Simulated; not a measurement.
`CO[Si](F)(Cl)Cl`, 9 atoms. Total charge 0; spin multiplicity 1. All runs use 4 threads of a server CPU on a shared host. Correlated methods freeze the cores.

(1) How many basis functions does each run have, and how long does it take? RKS ωB97M-V/def2-SVP energy; RKS ωB97M-V/def2-TZVPP energy and forces; RKS B97M-V/def2-TZVPP energy; RKS PBE-D4/def2-TZVPP energy and forces; RKS PBE0-D4/def2-TZVP frequencies; RKS PBE0-D4/def2-TZVP relaxation (8 steps); RKS ωB97X-V/def2-TZVPP energy; RHF-CCSD(T)/def2-TZVPP energy; RHF-MP2/def2-QZVPP energy; RKS PBE0-D4/def2-QZVPP energy; RKS ωB97M-V/def2-QZVPP energy; direct RPA on PBE orbitals/def2-TZVPP energy. (An estimate is asked.)

Results:

(1) Computed: Other jobs shared the machine, so times are rough.

```csv
level,job,functions,wall time,peak host memory (GiB)
RKS PBE-D4/def2-TZVPP,energy and forces,261,1.5 s,0.43
RKS ωB97M-V/def2-SVP,energy,111,2.4 s,0.39
direct RPA on PBE orbitals/def2-TZVPP,energy,261,3.7 s,0.64
RKS B97M-V/def2-TZVPP,energy,261,4.8 s,0.52
RKS ωB97X-V/def2-TZVPP,energy,261,4.9 s,1
RKS PBE0-D4/def2-QZVPP,energy,471,6 s,2.1
RKS ωB97M-V/def2-TZVPP,energy and forces,261,7 s,1.1
RKS ωB97M-V/def2-QZVPP,energy,471,12 s,2.5
RHF-MP2/def2-QZVPP,energy,471,14 s,2.8
RKS PBE0-D4/def2-TZVP,relaxation (8 steps),222,23 s,0.76
RHF-CCSD(T)/def2-TZVPP,energy,261,55 s,6.5
RKS PBE0-D4/def2-TZVP,frequencies,222,100 s,0.8
```
